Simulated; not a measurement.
Isoelectronic series with 33 electrons, each ion in its NIST ground configuration. Method: Dirac Kohn-Sham, BLYP, spin-unpolarised, spherical densities, finite nucleus; open shells fill j = l - 1/2 first; Fermi nuclear charge, rms radius of each element as measured or else 0.836 A^(1/3) + 0.57 fm; computed with a radial shooting solver on a logarithmic mesh with Libxc functionals. Total energies (hartree) and mean radii <r> (bohr) (* marks an orbital that is empty in some or all of the ions):

ion        configuration  E (hartree)  5s1/2*  4d5/2*  4d3/2*   4p3/2   4p1/2   4s1/2   3d5/2
Ra55+  [Ar] 3d10 4s2 4p3  -22668.9283  0.5211  0.3176  0.3112  0.3258  0.3025  0.3078  0.1443
Np60+  [Ar] 3d10 4s2 4p3  -25874.3974  0.4788  0.2944  0.2877  0.3023  0.2777  0.2832  0.1348
Cf65+  [Ar] 3d10 4s2 4p3  -29380.5758  0.4416  0.2743  0.2673  0.2818  0.2556  0.2613  0.1264
Lr70+  [Ar] 3d10 4s2 4p3  -33221.4622  0.4084  0.2567  0.2495  0.2638  0.2358  0.2417  0.1190
Hs75+  [Ar] 3d10 4s2 4p3  -37442.2196  0.3786  0.2412  0.2336  0.2477  0.2178  0.2238  0.1124

Time and hardware: 5 timed runs behind this took 0.09 s of wall time each, on one thread (processor not recorded).
